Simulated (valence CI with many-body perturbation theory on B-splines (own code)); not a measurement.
## At62+: magnetic and hyperfine properties of the levels

Computed by relativistic CI+MBPT: five valence electrons over a frozen Dirac-Fock core [Ar], a basis of 7 s, 7 p, 8 d, 6 f, 4 g, 1 h functions for each j, with the one-electron correlation potential Σ1, the two-electron term Σ2, the three-electron term Σ3, Breit, model QED; selected CI, second order for the rest (own B-spline code, finite nucleus).

No measured spectrum was set against this ion. As an estimate, large intervals hold to a few tenths of a per cent, small ones and those within an open d or f shell to about a per cent. The list stops below the first excitations out of the core. Only levels of the ground parity were solved; by the run's estimate the other parity begins above the list, which can be wrong where configurations are misplaced.

A/g_I is the dipole constant over the nuclear g factor μ/I (μ in nuclear magnetons, uniformly magnetised nucleus), B/Q the quadrupole constant per barn. Both hold the static response of the core; the bare values leave it out. Large factors of s and p1/2 electrons are usually good to 5 to 10 %; those of open d and f shells near neutrality can be off by tens of per cent, and small factors of p3/2, d and f electrons come from cancelling terms and can be off by a factor of two or in sign, in half-filled shells by more. B is blank for J = 1/2, where it vanishes, and for nearly pure S terms. Energies count from the lowest level.

Levels are named by their leading jj configuration (3d3/2^4 stands for four electrons in 3d with j = 3/2), which in mixed levels can hold well under half, so a name can repeat and another be missing. Letters in brackets count levels of one name in rising energy.

```csv
Level,E (cm⁻¹),g,A/g_I (MHz),A/g_I bare,B/Q (MHz/b),B/Q bare
(3d3/2^4 3d5/2) J=5/2,0,1.233,61700,63200,123000,123000
(3d3/2^3 3d5/2^2) J=5/2 [a],986480,1.315,35900,37700,41200,41300
(3d3/2^3 3d5/2^2) J=7/2 [a],1091700,1.157,71100,72200,129000,130000
(3d3/2^3 3d5/2^2) J=11/2,1098200,1.086,93200,93900,-9450,-9910
(3d3/2^3 3d5/2^2) J=3/2 [a],1114900,1.115,93700,94600,106000,107000
(3d3/2^3 3d5/2^2) J=9/2,1159000,1.122,82700,83600,133000,134000
(3d3/2^3 3d5/2^2) J=5/2 [b],1200900,1.118,85100,86000,-12600,-12600
(3d3/2^3 3d5/2^2) J=7/2 [b],1240300,1.058,102000,102000,-145000,-146000
(3d3/2^3 3d5/2^2) J=1/2,1250100,1.728,-49800,-46000,,
(3d3/2^3 3d5/2^2) J=3/2 [b],1426000,0.802,162000,161000,-145000,-146000
(3d3/2^2 3d5/2^3) J=5/2 [a],2066800,1.326,24300,26100,5130,5170
(3d3/2^2 3d5/2^3) J=11/2,2149800,1.086,90300,91000,1380,1410
(3d3/2^2 3d5/2^3) J=7/2 [a],2152400,1.203,60000,61200,-3450,-3480
(3d3/2^2 3d5/2^3) J=9/2 [a],2171200,1.135,77800,78700,-8570,-8640
(3d3/2^2 3d5/2^3) J=13/2,2193500,1.061,97700,98300,-72.8,-61.1
(3d3/2^2 3d5/2^3) J=1/2 [a],2229600,0.408,271000,269000,,
(3d3/2^2 3d5/2^3) J=3/2 [a],2239500,1.151,75300,76300,1830,1800
(3d3/2^2 3d5/2^3) J=5/2 [b],2245700,1.018,108000,109000,-7910,-7930
(3d3/2^2 3d5/2^3) J=9/2 [b],2294000,1.091,89700,90400,2100,2120
(3d3/2^2 3d5/2^3) J=7/2 [b],2316800,0.975,120000,121000,-2150,-2170
(3d3/2^2 3d5/2^3) J=3/2 [b],2340200,0.856,150000,150000,7850,7950
(3d3/2^2 3d5/2^3) J=5/2 [c],2344200,1.045,101000,102000,7410,7420
(3d3/2^2 3d5/2^3) J=7/2 [c],2404200,1.021,109000,109000,2020,2030
(3d3/2^2 3d5/2^3) J=1/2 [b],2407600,1.733,-72800,-69100,,
```

The run behind this took 91 s (wall time) on one thread of Arm Neoverse V2. The host was shared, so the time is rough.
